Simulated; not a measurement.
The numbers below are computed, except where a source is named.
Species: neutral moscovium. Configuration: [Rn] 5f14 6d10 7s2 7p3 (a chosen configuration; the ground configuration is not known). Level of theory: Dirac Kohn-Sham, PBE, spin-unpolarised, spherical densities, finite nucleus; open shells fill j = l - 1/2 first; Fermi nuclear charge, rms radius 6.1 fm (estimated from 0.836 A^(1/3) + 0.57 fm) (a radial shooting solver on a logarithmic mesh with Libxc functionals). Some entries of the table are withheld. Estimate them.

orbital,occ.,eigenvalue (hartree),r(max) (bohr),<r> (bohr)
1s1/2,2,-7566.349,0.004892,0.009320
2s1/2,2,-1558.068,0.03282,0.03817
2p1/2,2,-1523.446,0.02088,0.02928
2p3/2,4,-1058.626,0.03349,0.04324
3s1/2,2,-420.1740,0.09505,0.1017
3p1/2,2,-402.1257,(1),0.09357
3p3/2,4,-289.2159,(2),0.1185
3d3/2,4,-259.8921,0.08315,0.1008
3d5/2,6,-241.3028,0.08898,0.1074
4s1/2,2,-121.7090,0.2108,0.2183
4p1/2,2,-112.6119,0.2047,0.2133
4p3/2,4,-80.15779,0.2489,0.2583
4d3/2,4,(3),0.2348,0.2494
4d5/2,6,(4),0.2459,0.2611
4f5/2,6,-41.93362,0.2002,0.2401
4f7/2,8,-40.42664,0.2049,0.2455
5s1/2,2,-32.47586,0.4187,0.4301
5p1/2,2,-28.31265,0.4210,0.4353
5p3/2,4,-18.84418,0.5031,0.5223
5d3/2,4,-12.72809,0.5175,0.5489
5d5/2,6,-11.41433,0.5400,0.5740
6s1/2,2,-6.33317,0.8204,0.8651
6p1/2,2,-4.76597,0.8553,0.9148
5f5/2,6,-4.13611,(5),0.6502
5f7/2,8,-3.84451,(6),0.6654
6p3/2,4,-2.65655,1.045,1.137
6d3/2,4,-0.82739,1.219,(7)
6d5/2,6,-0.64796,1.291,(8)
7s1/2,2,-0.61358,1.825,2.088
7p1/2,2,-0.27046,2.108,(9)
7p3/2,1,-0.09420,2.966,(10)

Answer. 
(1) 3p1/2 r(max) (bohr): 0.08598
(2) 3p3/2 r(max) (bohr): 0.1103
(3) 4d3/2 eigenvalue (hartree): -65.80519
(4) 4d5/2 eigenvalue (hartree): -60.72788
(5) 5f5/2 r(max) (bohr): 0.5727
(6) 5f7/2 r(max) (bohr): 0.5846
(7) 6d3/2 <r> (bohr): 1.425
(8) 6d5/2 <r> (bohr): 1.531
(9) 7p1/2 <r> (bohr): 2.560
(10) 7p3/2 <r> (bohr): 3.847

The run behind this took 0.23 s of wall time on one thread (processor not recorded).
